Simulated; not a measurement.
The europium ion Eu3+, configuration [Xe] 4f6 (the NIST ground configuration). Method: scalar-relativistic Kohn-Sham, PBE, spin-polarised, spherical densities, finite nucleus; open shells are filled with parallel spins first (spin-orbit coupling, left out, can overturn this in heavy ions); Fermi nuclear charge, rms radius 5.1115 fm; computed with a radial shooting solver on a logarithmic mesh with Libxc functionals.

Unscreened Slater integrals over Kohn-Sham orbitals (hartree). They are taken over the spin-up orbitals.

integral      value
F0(4f,4f)    1.0720
F2(4f,4f)   0.50537
F4(4f,4f)   0.31619
F6(4f,4f)   0.22722
F0(4f,5p)   0.69486
F2(4f,5p)   0.24606
G2(4f,5p)   0.13041
G4(4f,5p)   0.10073
F0(4f,5s)   0.77373
G3(4f,5s)   0.15041
F0(4f,4d)    1.2023
F2(4f,4d)   0.57316
F4(4f,4d)   0.36510
G1(4f,4d)   0.67477
G3(4f,4d)   0.42285
G5(4f,4d)   0.29873
F0(5p,5p)   0.58289
F2(5p,5p)   0.31532
F0(5p,5s)   0.62085
G1(5p,5s)   0.41693
F0(5p,4d)   0.72813
F2(5p,4d)   0.20624
G1(5p,4d)  0.057501
G3(5p,4d)  0.056176
F0(5s,5s)   0.66985
F0(5s,4d)   0.81946
G2(5s,4d)  0.087462
F0(4d,4d)    1.3826
F2(4d,4d)   0.70326
F4(4d,4d)   0.47057

Derived for the open shells (J is the average intra-shell exchange parameter used in DFT+U). 4f: F4/F2 = 0.626, F6/F2 = 0.450, J = (286 F2 + 195 F4 + 250 F6)/6435 = 0.04087 hartree.

Time and hardware: the calculation behind this took 0.33 s (wall time) on one thread (processor not recorded).
